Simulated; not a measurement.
The same hydrogenolysis along the group F, Br, I.

Gas-phase electronic energies from the program, PBE0-D4/def2-TZVP geometries. CBS: MP2 limit from def2 TZ/QZ plus the TZ coupled-cluster correction, frozen cores. This one scheme is used for every species. DFT in def2-TZVPP. Elements past krypton have def2 core potentials. For Br, I outer-core shells are correlated without core-valence functions, which leaves a few kJ/mol of doubt a bond. Scalar relativity is left out up to krypton. One conformer a species, not always the lowest.

```
                         reaction  CCSD(T)/CBS(def2) (kcal/mol)
  `C=C(F)BC` + H₂ → `C=CF` + `BC`                           2.7
`C=C(Br)BC` + H₂ → `C=CBr` + `BC`                           5.0
  `C=C(I)BC` + H₂ → `C=CI` + `BC`                             ?
```

Question: Fill in the missing values. (Estimate.)

Answer: Computed: `C=C(I)BC` + H₂ → `C=CI` + `BC`: +5.2 kcal/mol.

Largest T1 diagnostic: 0.012, for `C=CF`.

Wall times of runs on species here: PBE0-D4/def2-TZVP vibrational analysis (7 runs), 0.15 s to 2.3 min each. They ran on 2 to 4 threads of various AMD EPYC, Arm Neoverse and Intel Xeon processors (where recorded). Some shared hosts; development build.
